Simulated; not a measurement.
Trial structure: CoC, multiplicity 2.

```xyz
2

Co    -0.0240     0.0056    -1.0061
C      0.0240    -0.0056     1.0061
```
Charge 0, spin multiplicity 2.

Does this structure survive relaxation with r2SCAN/def2-TZVP, unrestricted, and what comes out?

After 7 energy evaluations the energy has fallen by 16.2 kcal/mol and the intended bonds are there. The end point (C∞v): minimum.

Final geometry:
Distances (Å): Co1–C2 1.516.

No other multiplicity that converged ends lower. <S²> is 0.88 against 0.75 for a pure state. Bonds are judged by distance (1.2 times the sum of covalent radii, 1.32 for bridging hydrogen, 1.5 where pieces are held stiffly; atoms across a flat four-ring of two O, N, S or halogen bridges, and doubly bridged s-block atoms, are not joined).
